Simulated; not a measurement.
Consider the substitution at a C–B bond: `C/N=C\B1C[SiH2]1` + NH₃ → `C/N=C\N` + `B1C[SiH2]1`.

Isolated molecules relaxed with PBE0-D4/def2-TZVP; ΔE leaves out vibrations. CCSD(T)/CBS adds triple-zeta CCSD(T) − MP2 to the extrapolated MP2 energy (def2 sets, frozen cores). This one scheme is used for every species. Double bonds are as drawn, so ΔE can hold a change between cis and trans. One conformer a species, not always the lowest.

`C/N=C\B1C[SiH2]1`:

Cartesian coordinates in Å:
```
C 1.050 0.595 2.118
N -0.233 1.187 1.839
C -0.804 0.844 0.758
B -0.289 -0.133 -0.331
C -0.945 -1.256 -1.086
Si 0.246 -0.114 -2.177
H 1.760 1.380 2.391
H 1.467 0.014 1.278
H 0.961 -0.068 2.983
H -1.790 1.295 0.578
H -2.007 -1.481 -1.012
H -0.376 -2.136 -1.395
H -0.230 0.925 -3.126
H 1.192 -1.053 -2.819
```

NH₃:

Z-matrix (Å, degrees):
```
N
H 1 1.013
H 1 1.013 2 107.1
H 1 1.013 2 107.1 3 -114.5
```

`C/N=C\N`:

Z-matrix (Å, degrees):
```
C
N 1 1.442
H 1 1.090 2 109.6
H 1 1.100 2 112.2 3 119.5
H 1 1.101 2 112.6 3 -119.2
C 2 1.267 1 117.1 3 179.0
N 6 1.369 2 127.8 1 1.9
H 6 1.091 2 118.5 1 179.4
H 7 1.004 6 118.4 2 -165.8
H 7 1.005 6 119.0 2 -15.4
```

`B1C[SiH2]1`:

```xyz
8

B     0.297    0.615    0.960
C     0.325    0.750   -0.520
Si   -0.304   -1.034    0.225
H    -0.009    1.372    1.822
H     0.977    0.167   -1.174
H    -0.083    1.611   -1.047
H     0.517   -1.996   -0.543
H    -1.720   -1.485    0.278
```

```
           species  HF/CBS(def2) energy (Eh)
`C/N=C\B1C[SiH2]1`                -486.32681
               NH₃                 -56.22485
         `C/N=C\N`                -188.19464
      `B1C[SiH2]1`                -354.35484
```

(1) Work out ΔE.

Largest T1 diagnostic among the species: 0.014.

Results:

(1) ΔE = (-188.19464) + (-354.35484) − (-486.32681) − (-56.22485) = 0.00218 Eh = +5.7 kJ/mol. CCSD(T)/CBS gives +18.5 kJ/mol.

The D4 term adds +5.2 kJ/mol with B3LYP and +3.5 kJ/mol with PBE0; it sums over pairs of atoms, weighted by their polarisabilities, and B3LYP, whose exchange is more repulsive, gets the larger term. In def2-TZVPP, CCSD(T) changes the Hartree–Fock value by +12.4 kJ/mol (the triples alone add +0.9 kJ/mol) and MP2 changes it by +10.9 kJ/mol.

B3LYP here is the variant with VWN-RPA as its local correlation; programs differ in this.

Wall-clock times of runs on species here (4 to 14 atoms): PBE0-D4/def2-TZVPP single point (4 runs), 0.46 to 3.6 s each on 2 to 4 threads; PBE0-D4/def2-TZVP relaxation (4 runs), 2.4 s to 2.3 min each on 2 to 4 threads; CCSD(T)/def2-TZVPP single point (4 runs), 1.6 s to 17 min each on 2 to 4 threads; PBE0-D4/def2-TZVP vibrational analysis (3 runs), 7.5 to 95 s each on 2 threads. They ran on various AMD EPYC, Arm Neoverse and Intel Xeon processors. The hosts were shared, and the program was a development build.
